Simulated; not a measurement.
Reaction (redistribution): `CO[Si](N)(F)[SiH3]` + `[NH2][GeH]` → `CO[SiH](F)[SiH3]` + `[NH2][Ge][NH2]`

Calculated with an electronic-structure code (gas phase, PBE0-D4/def2-TZVP geometries, no zero-point term in ΔE). CBS: MP2 limit from def2 TZ/QZ plus the TZ coupled-cluster correction, frozen cores. DFT in def2-TZVPP. B3LYP here is the variant with VWN-RPA as its local correlation; programs differ in this. For Ge outer-core shells are correlated without core-valence functions, which leaves a few kJ/mol of doubt a bond. Scalar relativity is left out up to krypton. One conformer a species, not always the lowest.

```tsv
level	ΔE (kcal/mol)	difference from CCSD(T)/CBS
PBE-D4	3.2	0.1
r2SCAN-D4	3.6	0.5
PBE0-D4	3.9	0.8
B3LYP-D4	3.8	0.7
ωB97X-V	3.2	0.1
ωB97M-V	4.0	0.9
B2PLYP	2.7	-0.4
PBE	2.5	-0.6
r2SCAN	3.3	0.2
PBE0	3.3	0.2
B3LYP	2.8	-0.3
HF/def2-TZVPP	3.6	0.5
MP2/def2-TZVPP	2.3	-0.8
SCS-MP2/def2-TZVPP	2.3	-0.8
CCSD/def2-TZVPP	3.6	0.5
CCSD(T)/def2-TZVPP	3.5	0.4
HF/def2-QZVPP	3.6	0.5
MP2/def2-QZVPP	2.1	-1.0
SCS-MP2/def2-QZVPP	2.1	-1.0
HF/CBS(def2)	3.6	0.5
MP2/CBS(def2)	1.9	-1.2
CCSD/CBS(def2)	3.2	0.1
CCSD(T)/CBS	3.1	0
```

Largest T1 diagnostic among the species: 0.015.

The D4 term adds +1.0 kcal/mol with B3LYP and +0.6 kcal/mol with PBE0; it sums over pairs of atoms, weighted by their polarisabilities, and B3LYP, whose exchange is more repulsive, gets the larger term. From PBE to PBE0 (25 % exact exchange), in def2-TZVPP and without D4, ΔE moves by +0.7 kcal/mol.

CCSD(T)/CBS has its own doubt, a few kJ/mol and more with outer-core shells, so smaller differences from it don't rank the levels.

Wall-clock times of runs on species here (5 to 14 atoms): PBE-D4/def2-TZVPP single point (4 runs), 1.1 to 3.5 s each on 2 to 4 threads, plus one NVIDIA H100 GPU for one of the runs; PBE0-D4/def2-TZVP vibrational analysis (3 runs), 20 s to 2.8 min each on 2 to 4 threads. They ran on AMD EPYC 7R13 or Arm Neoverse V1 (where recorded). Some hosts and some GPUs were shared, and the program was a development build.
